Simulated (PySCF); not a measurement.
**CH7ClGeO2Si**

CH7ClGeO2Si is a small molecule, neutral, singlet. The structure, one conformer, was relaxed in the gas phase by PBE0-D3(BJ)/def2-SVP. No frequency run checks that it is a minimum.

SMILES: [SiH3]OC(Cl)[O][GeH3]

Coordinates in Å:
```
C1     -0.572   -0.451    0.850
O2      0.219    0.586    0.443
Si3    -0.299    2.177    0.174
O4      0.029   -1.626    0.684
Ge5     1.056   -1.894   -0.801
Cl6    -2.178   -0.377   -0.138
H7     -0.931   -0.338    1.886
H8     -0.866    2.338   -1.191
H9     -1.291    2.566    1.217
H10     0.943    2.984    0.309
H11     1.097   -3.423   -0.876
H12     0.359   -1.261   -2.010
H13     2.444   -1.299   -0.540
```

Shieldings: GIAO PBE0/pcSseg-1. Shifts are against computed references at the same level: C TMS (σ 184.4 ppm), H TMS (σ 31.27 ppm), Si TMS (σ 352.0 ppm). Core levels by delta-SCF with SCAN, pcX-2 on the ionised atom and pcseg-1 elsewhere, spin-free X2C (2p3/2 is the spin-free 2p value less a third of a first-order spin-orbit splitting); from the vacuum level, for chosen atoms.

(1) Give the shieldings and core levels atom by atom.

(2) Which of O2, O4 holds its core electrons tightest, and by how much against the loosest?

(3) By CAM-B3LYP/def2-SVPD (TDDFT singlets, Tamm-Dancoff triplets, ionisation by delta-SCF), where does absorption start, and what does vertical ionisation take?

Results:

(1) 
```tsv
atoms	bonded to	σ (ppm)	δ (ppm)	core level (eV)
C1	1 Cl + 2 O + 1 H	66.6	117.8	1s 295.27
O2	1 C + 1 Si	209.3	-	1s 538.80
Si3	1 O + 3 H	386.4	-34.4	2p3/2 107.87
O4	1 C + 1 Ge	203.9	-	1s 538.42
Ge5	1 O + 3 H	1432.4	-	-
Cl6	1 C	606.5	-	2p3/2 205.12
H7	1 C	24.18	7.09	-
H8 H9 H10	1 Si	26.44	4.83	-
H11 H12 H13	1 Ge	26.14	5.13	-
```

Values are those of this one static structure, with the three H of a rotating XH3 group averaged; atoms that internal rotation interchanges would show their mean in an NMR spectrum.

(2) O2 (bonded to 1 C + 1 Si), by 0.38 eV over O4 (bonded to 1 C + 1 Ge).

(3) The lowest singlet lies at 7.00 eV (f 0.016), the strongest of the first 6 at 8.00 eV (f 0.072), the lowest triplet at 6.30 eV; vertical ionisation takes 10.49 eV.

Shieldings and excitations lack spin-orbit coupling, which matters at and next to atoms heavier than Zn.

Timing: 3 timed runs behind this (inputs of 13 atoms) took 26 s to 5.4 min of wall time each, on one thread of Arm Neoverse V1. Among them: PBE0/pcSseg-1 NMR shielding, 26 s; TDDFT CAM-B3LYP/def2-SVPD, 5.4 min. The times give a sense of scale, and aren't a controlled comparison. The hosts were shared with other jobs, which can slow a run.
